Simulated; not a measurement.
Input (PBE/def2-TZVP):

Input:
```yaml
crystal:
  periodic: [false, false, false]
  atoms:
    - {symbol: Ta, position_ang: [0.00000000, 0.00000000, 0.00000000]}
    - {symbol: O, position_ang: [-0.00000000, -0.00000000, -1.90186068]}
    - {symbol: H, position_ang: [-0.00000000, -0.00000000, -2.85548913]}
    - {symbol: O, position_ang: [0.00000000, 0.00000000, 1.90186068]}
    - {symbol: H, position_ang: [0.00000000, 0.00000000, 2.85548913]}
basis:
  gaussian:
    orbitals: def2-TZVP
hamiltonian:
  xc: {name: PBE}
magnetization: {spin_polarized: true, initial_magnetization: 3}
relax: {f_tol: 0.003, max_steps: 100}
```

Output:

```
Functional definition: PBE
integrals: 0.03 GiB planned
727 factors; their error is unknown
mean field: 0.34 GiB planned
mean field evaluation 1: about -5664.4060 eV, gradient 6.3e1 eV
mean field evaluation 2: about -5532.0255 eV, gradient 1.7e2 eV
mean field evaluation 4: about -5676.3210 eV, gradient 1.3e1 eV
mean field evaluation 8: about -5677.2431 eV, gradient 2.0e-1 eV
mean field evaluation 16: about -5677.2333 eV, gradient 1.6e-4 eV
mean field -5677.23326425 eV, -208.6344742941 hartree, gradient 2.3e-5 eV, S^2 3.760393; 0 other end points of the search recorded, 0 dependent functions left out
the calculation of the forces begins
reference -5677.23331770 eV, -208.6344762586 hartree; 17, 14 occupied and 97, 100 virtual orbitals, 727 factors
relax step   1: F+E_penalty+E_count = -5677.23326425 eV  Δ(F+E_penalty+E_count) = +0.000e0 eV  max|allowed force component| = 5.327e-1 eV/Å  Δτ_max = 0.0000 Å  (31 SCF iters, accepted)
these checks for a lower state are left out or cut short: starts, cluster_reference, orbital_swaps, neighbouring_geometries, increment
integrals: 0.03 GiB planned
727 factors; their error is unknown
mean field: 0.34 GiB planned
mean field -5677.23702906 eV, -208.6346126483 hartree, gradient 5.7e-6 eV, S^2 3.760345; 0 other end points of the search recorded, 0 dependent functions left out
the calculation of the forces begins
reference -5677.23708248 eV, -208.6346146118 hartree; 17, 14 occupied and 97, 100 virtual orbitals, 727 factors
relax step   2: F+E_penalty+E_count = -5677.23702906 eV  Δ(F+E_penalty+E_count) = -3.765e-3 eV  max|allowed force component| = 1.003e-1 eV/Å  Δτ_max = 0.0036 Å  (32 SCF iters, accepted)
these checks for a lower state are left out or cut short: starts, cluster_reference, orbital_swaps, neighbouring_geometries, increment
integrals: 0.03 GiB planned
727 factors; their error is unknown
mean field: 0.34 GiB planned
mean field evaluation 32: about -5677.2372 eV, gradient 2.6e-5 eV
mean field -5677.23722023 eV, -208.6346196738 hartree, gradient 2.6e-5 eV, S^2 3.760354; 0 other end points of the search recorded, 0 dependent functions left out
the calculation of the forces begins
reference -5677.23727365 eV, -208.6346216370 hartree; 17, 14 occupied and 97, 100 virtual orbitals, 727 factors
relax step   3: F+E_penalty+E_count = -5677.23722023 eV  Δ(F+E_penalty+E_count) = -1.912e-4 eV  max|allowed force component| = 2.825e-3 eV/Å  Δτ_max = 0.0020 Å  (24 SCF iters, accepted)
integrals: 0.03 GiB planned
727 factors; their error is unknown
mean field: 0.34 GiB planned
mean field -5677.23722023 eV, -208.6346196738 hartree, gradient 2.5e-5 eV, S^2 3.760354; 1 other end points of the search recorded, 0 dependent functions left out
the calculation of the forces begins
reference -5677.23727365 eV, -208.6346216370 hartree; 17, 14 occupied and 97, 100 virtual orbitals, 727 factors
Total energy: -5677.23727365 eV, -208.6346216370 hartree
Atom 0 at    -0.000000    -0.000000     0.000000 Å, force    -0.000000     0.000000    -0.000000 eV/Å
Atom 1 at     0.000000     0.000000    -1.899132 Å, force     0.000000    -0.000000     0.002825 eV/Å
Atom 2 at    -0.000000     0.000000    -2.861117 Å, force    -0.000000    -0.000000    -0.001320 eV/Å
Atom 3 at     0.000000     0.000000     1.899132 Å, force     0.000000    -0.000000    -0.002825 eV/Å
Atom 4 at    -0.000000     0.000000     2.861117 Å, force    -0.000000    -0.000000     0.001320 eV/Å
Dipole moment:    -0.000000     0.000000    -0.000000 e Å
```
